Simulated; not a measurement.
The numbers below are computed, except where a source is named.
The cerium ion Ce4+, 54 electrons, occupied as [Kr] 4d9.75 5s2 5p6 6s0.25 (fractional occupations, a model configuration).

Level of theory: Dirac Kohn-Sham, PW91, spin-unpolarised, spherical densities, point nucleus; open shells fill j = l - 1/2 first (a radial shooting solver on a logarithmic mesh with Libxc functionals).

Energy parts (hartree):
part                       energy
total                  -8862.4392
kinetic                 9509.6798
electron-nucleus      -21492.7878
Hartree                 3330.1867
exchange-correlation    -209.5179

Orbitals (lengths in bohr, moments of r in powers of bohr; <r^-3> diverges for s and p1/2; r(90%) holds 90 % of the orbital's charge):
orbital	occ.	eigenvalue (hartree)	<r^4>	r(90%)	<r^-3>	<r^2>
1s1/2	2	-1480.587	1.775e-06	0.0443	-	0.0008207
2s1/2	2	-238.5062	0.0002922	0.163	-	0.01300
2p1/2	2	-225.2846	0.0001839	0.145	-	0.009534
2p3/2	4	-208.8690	0.0002293	0.153	7088	0.01080
3s1/2	2	-52.82192	0.01191	0.409	-	0.08863
3p1/2	2	-47.22494	0.01109	0.403	-	0.08352
3p3/2	4	-43.99918	0.01310	0.420	1430	0.09105
3d3/2	4	-34.21264	0.01003	0.394	234.4	0.07456
3d5/2	6	-33.52019	0.01057	0.399	213.2	0.07670
4s1/2	2	-12.09629	0.2989	0.910	-	0.4540
4p1/2	2	-10.01041	0.3481	0.948	-	0.4835
4p3/2	4	-9.30664	0.4077	0.986	313.4	0.5234
4d3/2	4	-5.87411	0.6075	1.09	43.15	0.6148
4d5/2	5.75	-5.74904	0.6382	1.11	38.92	0.6302
5s1/2	2	-2.96804	7.847	2.06	-	2.345
5p1/2	2	-2.35282	11.51	2.27	-	2.813
5p3/2	4	-2.23027	13.40	2.36	54.59	3.037
5d3/2	0	-1.35396	36.41	3.04	5.521	4.891
5d5/2	0	-1.33808	37.99	3.08	4.989	4.998
6s1/2	0.25	-1.11287	155.3	4.34	-	10.64
6p1/2	0	-0.93271	239.6	4.84	-	13.24
6p3/2	0	-0.90471	267.1	4.97	12.62	14.01

The highest occupied level is 6s1/2 at -30.283 eV. The configuration is held as typed, so some empty levels lie below it. The density falls to 0.001 e/bohr^3 at r = 3.53 bohr. Summed over all electrons, <r^2> = 36.73 bohr^2, which gives a Langevin (diamagnetic) susceptibility term of -29.1 x 10^-6 cm^3/mol.

Run on one thread of a shared host, so times are rough (Arm Neoverse V2): 0.15 s of CPU time, 0.15 s wall, 14 iterations on 2516 mesh points.
